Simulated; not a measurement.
Reactions of C$_{9}$H$_{16}$, SMILES `CCC#CCCCCC`.

Gas-phase electronic energies from the program, PBE0-D4/def2-TZVP geometries. CBS: MP2 limit from def2 TZ/QZ plus the TZ coupled-cluster correction, frozen cores. This one scheme is used for every species. Functionals use def2-TZVPP. For Ge outer-core shells are correlated without core-valence functions, which leaves a few kJ/mol of doubt a bond. Scalar relativity is left out up to krypton. Each species was taken in one conformer, which may not be the lowest.

```tsv
reaction	CCSD(T)/CBS(def2) (eV)
`CCC#CCCCCC` + `C[CH2][GeH]` → `C[CH2][Ge][CH2]C` + `CCC#CCCC`	-0.26
`CCC#CCCCCC` + `CCCCCCCC` → `CCCCCCCCCCC` + `CCC#CCC`	?
`CCC#CCCCCC` + H₂ → `CCC#CCCC` + `CC`	?
`CCC#CCCCCC` + H–F → `CCC#CF` + `CCCCC`	1.39
`CCC#CCCCCC` + `CC` → `CCC#CCCC` + `CCCC`	0.01
`CCC#CCCCCC` + `CCCO` → `CCC(C)CO` + `CCC#CCCC`	-0.04
`CCC#CCCCCC` + `CCCC` → `CCCCC(C)CC` + `CC#CCC`	0.00
`CCC#CCCCCC` + CH₄ → `CCC#CCCC` + `CCC`	0.10
`CCC#CCCCCC` + `CC` → `CCCCCCC` + `C#CCC`	0.21
`CCC#CCCCCC` + `BNB` → `BN(B)CC` + `C#CCCCCC`	?
```

**Question.** Fill in the missing values. (Best estimate.)

**Answer.** Computed: `CCC#CCCCCC` + `CCCCCCCC` → `CCCCCCCCCCC` + `CCC#CCC`: +0.05 eV; `CCC#CCCCCC` + H₂ → `CCC#CCCC` + `CC`: -0.59 eV; `CCC#CCCCCC` + `BNB` → `BN(B)CC` + `C#CCCCCC`: +0.45 eV.

Largest T1 diagnostic: 0.011, for `CCC#CF`.

Wall-clock times of runs on species here: PBE0-D4/def2-TZVP vibrational analysis (15 runs), 0.15 s to 3.6 min each. They ran on 2 to 4 threads of various AMD EPYC, Arm Neoverse and Intel Xeon processors (where recorded), plus one NVIDIA H100 GPU for 2 of the runs. Some shared hosts and GPUs; development build.
